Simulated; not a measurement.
Reactions of CH$_{6}$SSi$_{2}$, SMILES `[SiH3]C1[SiH2]S1`.

Isolated molecules relaxed with PBE0-D4/def2-TZVP; ΔE leaves out vibrations. CBS: MP2 limit from def2 TZ/QZ plus the TZ coupled-cluster correction, frozen cores. This one scheme is used for every species, atoms too. DFT in def2-TZVPP. B3LYP here is the variant with VWN-RPA as its local correlation; programs differ in this. No spin–orbit coupling; open shells (•) take unrestricted orbitals. Spin–orbit coupling would lower the free atoms: a little for C, S, Si. Elements past krypton have def2 core potentials. For In, Sn outer-core shells are correlated without core-valence functions, so the limit isn't a true one: a few kJ/mol of doubt a bond, and 10 to 20 or more in all where bonds break to atoms. Each species was taken in one conformer, which may not be the lowest.

| reaction | B3LYP-D4 (kJ/mol) | PBE0-D4 (kJ/mol) | ωB97X-V (kJ/mol) | ωB97M-V (kJ/mol) | CCSD(T)/CBS(def2) (kJ/mol) |
| --- | --- | --- | --- | --- | --- |
| `[SiH3]C1[SiH2]S1` + H₂S → `SC1[SiH2]S1` + SiH₄ | 53 | 55 | 55 | 58 | 59 |
| `[SiH3]C1[SiH2]S1` → `C1[SiH2][SiH2]S1` | -36 | -46 | -39 | -33 | -33 |
| `[SiH3]C1[SiH2]S1` → C• + 6 H• + S• + 2 Si• | 3209 | 3211 | 3252 | 3237 | 3227 |
| `[SiH3]C1[SiH2]S1` → `C1[SiH2]S1` + `[SiH2]` | 241 | 257 | 255 | 241 | 248 |
| `[SiH3]C1[SiH2]S1` + `C[O][InH][CH3]` → `[CH3][InH][O][SiH3]` + `CC1[SiH2]S1` | -159 | -155 | -159 | -161 | -164 |
| `[SiH3]C1[SiH2]S1` + `B[SiH2][SiH3]` → `B[SiH2][SiH2][SiH3]` + `C1[SiH2]S1` | 1 | -8 | 0 | 5 | 4 |
| `[SiH3]C1[SiH2]S1` + H–F → `FC1[SiH2]S1` + SiH₄ | 94 | 102 | 93 | 99 | 115 |
| `[SiH3]C1[SiH2]S1` + `OB(O)O` → `OB(O)O[SiH3]` + `C1[SiH2]S1` | -80 | -69 | -79 | -78 | -76 |
| `[SiH3]C1[SiH2]S1` → `S[SiH]1C[SiH2]1` | 11 | 1 | 11 | 13 | 15 |
| `[SiH3]C1[SiH2]S1` + `[OH][SnH2][NH][SiH3]` → `[SiH3][NH][SnH2][SiH3]` + `OC1[SiH2]S1` | 91 | 82 | 96 | 98 | 105 |

Largest T1 diagnostic: 0.015, for `C[O][InH][CH3]`.

Wall times of runs on species here (2 to 13 atoms): PBE0-D4/def2-TZVPP single point (20 runs), 0.15 to 6.5 s each on 2 to 4 threads; wB97X-V/def2-TZVPP single point (20 runs), 0.4 to 15 s each on 2 to 4 threads; PBE0-D4/def2-TZVP relaxation (20 runs), 0.6 s to 4.9 min each on 2 to 4 threads, plus one NVIDIA H100 GPU for one of the runs; PBE0-D4/def2-TZVP vibrational analysis (17 runs), 0.9 s to 3.8 min each on 2 to 4 threads, plus one NVIDIA H100 GPU for one of the runs. They ran on various AMD EPYC and Arm Neoverse processors (where recorded). Some hosts and some GPUs were shared with other jobs. The program was a development build.
